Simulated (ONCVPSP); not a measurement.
lead (Pb): ONCV pseudisation with PBE, scalar-relativistic reference atom.

ONCVPSP 4.0.1 input, shortened (lines: element, Z, core and valence counts, functional; n l f; lmax; l rc ep ncon nbas qcut; lloc lpopt rc5 dvloc0; l nproj debl; icmod fcfact rcfact), PBE, scalar-relativistic:

```
  Pb 82.00   11    3        4      upf
    1    0    2.00
    2    0    2.00
    2    1    6.00
    3    0    2.00
    3    1    6.00
    3    2   10.00
    4    0    2.00
    4    1    6.00
    4    2   10.00
    4    3   14.00
    5    0    2.00
    5    1    6.00
    5    2   10.00
    6    0    2.00
    2
    0    1.50    0.00    4    9    3.40
    1    1.05    0.00    3    7    7.10
    2    1.05    0.00    4    7   10.60
    2    5    1.05    0.00
    0    2    0.70
    1    2    3.40
    2    0    4.00
    0    0.00    0.00
```

(1) Does the generator finish with these settings?

Results:

(1) No. ONCVPSP 4.0.1 stopped with "optimize: ERROR ps0norm > uunorm, code will stop": the continuity conditions at rc already need more norm inside rc than the all-electron wave has, so norm conservation cannot be met. It happened in the s channel.

Timing: the ONCVPSP run behind this lasted 0.39 s of wall time on one thread (processor not recorded).
